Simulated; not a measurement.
## Ligand exchange: GeH(CH3)Cl2 + HCl → GeH2(CH3)Cl + Cl2

Species: GeH(CH3)Cl2, singlet; HCl, singlet; GeH2(CH3)Cl, singlet; Cl2 (chlorine), singlet. The partners trade Cl for H: Ge–Cl and Cl–H bonds give way to Ge–H and Cl–Cl.

Shapes, held fixed at every level: PBE0-D4/def2-TZVP. Programs: an electronic-structure code. The zero-point and thermal change to 298 K, harmonic and unscaled (PBE0-D4/def2-TZVP), is -0.9 kJ/mol.

```json
{"level": "r2SCAN-D4/def2-TZVPP", "kind": "meta-GGA", "ΔH(298 K) (kJ/mol)": "+255.3", "less CCSD(T)/def2-TZVPP": "-3.4", "core time (sum over the molecules)": "34 s"}
{"level": "BHLYP-D4/def2-TZVPP", "kind": "global hybrid", "ΔH(298 K) (kJ/mol)": "+258.5", "less CCSD(T)/def2-TZVPP": "-0.2", "core time (sum over the molecules)": "22 s"}
{"level": "wB97M-V/def2-TZVPP", "kind": "range-separated hybrid", "ΔH(298 K) (kJ/mol)": "+251.2", "less CCSD(T)/def2-TZVPP": "-7.5", "core time (sum over the molecules)": "77 s"}
{"level": "B2PLYP/def2-TZVPP", "kind": "double hybrid", "ΔH(298 K) (kJ/mol)": "+251.9", "less CCSD(T)/def2-TZVPP": "-6.8", "core time (sum over the molecules)": "33 s"}
{"level": "MP2/def2-TZVPP", "kind": "perturbation theory", "ΔH(298 K) (kJ/mol)": "+272.1", "less CCSD(T)/def2-TZVPP": "+13.4", "core time (sum over the molecules)": "–"}
{"level": "CCSD(T)/def2-SVP", "kind": "coupled cluster or CI", "ΔH(298 K) (kJ/mol)": "+267.7", "less CCSD(T)/def2-TZVPP": "+9.0", "core time (sum over the molecules)": "23 s"}
{"level": "CCSD/def2-SVP", "kind": "coupled cluster or CI", "ΔH(298 K) (kJ/mol)": "+269.0", "less CCSD(T)/def2-TZVPP": "+10.3", "core time (sum over the molecules)": "–"}
{"level": "CCSD(T)/def2-TZVPP", "kind": "coupled cluster or CI", "ΔH(298 K) (kJ/mol)": "+258.7", "less CCSD(T)/def2-TZVPP": "0.0", "core time (sum over the molecules)": "9.4 min"}
```

The highest level, CCSD(T)/def2-TZVPP, gives ΔH(298 K) = +258.7 kJ/mol; the levels span +251.2 to +272.1. The column of differences is taken from that level and isn't an error. No measured value is set beside it here. Relativity is left out for Ge. Outer-core shells of Ge are correlated in most correlated rows, in sets that cover them unevenly. Core time is wall time times threads, on shared x86 and Arm servers, and rough.

Time and hardware: 28 timed runs behind this (inputs of 2 to 8 atoms) needed 0.1 s to 1.7 min of wall time each (median 1.5 s), on 2 to 4 threads of AMD EPYC 7R13 or AMD EPYC 9R45 (where recorded). For example: CCSD(T)/def2-SVP single point (4 runs), 0.1 to 3.8 s each; BHLYP-D4/def2-TZVPP single point (4 runs), 0.25 to 3.6 s each; r2SCAN-D4/def2-TZVPP single point (4 runs), 0.6 to 6 s each; wB97M-V/def2-TZVPP single point (4 runs), 0.8 to 14 s each; CCSD(T)/def2-TZVPP single point (4 runs), 0.25 to 81 s each; PBE0-D4/def2-TZVP vibrational analysis (4 runs), 1.5 s to 1.7 min each. Each time covers all that its run computed. Some hosts were shared, and the program was a development build.
